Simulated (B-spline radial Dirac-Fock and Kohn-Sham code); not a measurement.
**What relativity does to the binding energies of Fr⁹⁺**

System: francium as Fr⁹⁺, configuration [Xe] 4f14 5d10.

Both columns are ΔSCF binding energies of the configuration average from a radial finite-basis atomic code: non-relativistic Hartree-Fock with a point nucleus, and Dirac-Fock with a finite nucleus and the Coulomb interaction alone, averaged over the two j levels with weights 2j+1.

```
shell  Hartree-Fock (eV)  Dirac-Fock (eV)  shift (eV)  shift (%)
   1s            90080.5         101861.8   +11781.34     +13.08
   2s            15635.4          18851.7    +3216.32     +20.57
   2p            15073.3          16173.0    +1099.66      +7.30
   3s             3981.3           4800.9     +819.65     +20.59
   3p             3710.5           4024.0     +313.47      +8.45
   3d             3210.3           3185.4      -24.87      -0.77
   4s             1071.9           1289.0     +217.17     +20.26
   4p              948.9           1028.1      +79.20      +8.35
   4d              722.0            713.7       -8.30      -1.15
   4f              408.6            382.6      -26.07      -6.38
   5s              313.7            362.9      +49.13     +15.66
   5p              266.6            282.2      +15.67      +5.88
   5d              183.9            181.1       -2.75      -1.49
```

Relativity binds 1s, 2s, 2p, 3s, 3p, 4s, 4p, 5s, 5p more strongly, among those listed most of all 3s in relative terms, and 3d, 4d, 4f, 5d more weakly, because the contracted s and p shells screen the nucleus better.

Values without a named source are computed, but for edge energies of neutral atoms, which are taken from tables.
